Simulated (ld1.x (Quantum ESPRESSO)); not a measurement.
# Before and after: TM potential for Rn

```
Element                 : Rn (Z = 86)
Generator               : ld1.x (Quantum ESPRESSO) 7.5
Type                    : norm-conserving Troullier–Martins (Kleinman–Bylander form)
Functional              : PBE
Relativity              : scalar-relativistic
Frozen core             : [Xe] 4f14
Valence charge          : 18
Reference configuration : 5d10 6s2 6p5.5 (charge +0.5)
Partial waves           : 6s (bound): rc 1.60 bohr; 5d (bound): rc 1.25 bohr; 6p (bound): rc 1.90 bohr
Local potential         : the p channel
Core correction         : Bessel-smoothed model core inside 0.80 bohr
```

Change: core correction none.

Cutoffs: the cutoffs (Ry, on a coarse ladder) from which the occupation-weighted sum of valence levels, in a spherical-Bessel basis at the reference potential, stays within 10 and 1 mRy of its value at 400 Ry; they do not see the model core or the augmentation charge, which bear on the density cutoff. Errors are all-electron minus pseudo energies relative to the spin-unpolarised reference configuration.

Q: What does the change do?

A: The potential gets neither clearly harder nor softer (100 Ry and 120 Ry → 100 Ry and 120 Ry); of the 7 tests that both files solve, the error grows in 1 and shrinks in 3 by more than 15 % and 0.3 meV (median size 4.3 → 5.4 meV); neither file shows a bound ghost.

```csv
quantity,base,changed
"cutoff, loose",100 Ry,100 Ry
"cutoff, tight",120 Ry,120 Ry
bound ghosts,none,none
"error for 5d10 6s2 6p6, meV [ΔE -4.85 eV]",+3.0,+3.0
"error for 5d10 6s2 6p5, meV [ΔE 6.90 eV]",-2.8,-2.8
"error for 5d10 6s2 6p4, meV [ΔE 27.29 eV]",-5.6,-5.4
"error for 5d10 6s1 6p6, meV [ΔE 21.88 eV]",-8.5,-5.8
"error for 5d9 6s2 6p6, meV [ΔE 48.41 eV]",-305,-249
"error for 5d10 6s2 6p2, meV [ΔE 96.58 eV]",-1.3,+9.4
"error for 5d10 6s2 6p3, meV [ΔE 56.99 eV]",-4.3,-2.0
s: phases at 2.04 bohr within 0.05 rad from the reference energy up to (Ry; the scan ends near 5),1.8,1.8
p: phases at 2.04 bohr within 0.05 rad from the reference energy up to (Ry; the scan ends near 5),4.2,4.2
d: phases at 2.04 bohr within 0.05 rad from the reference energy up to (Ry; the scan ends near 5),-0.7,-0.7
```

Timing: of two timed runs behind this, the shorter needed 1.7 s of wall time and the longer 1.8 s, on one thread (processor not recorded).
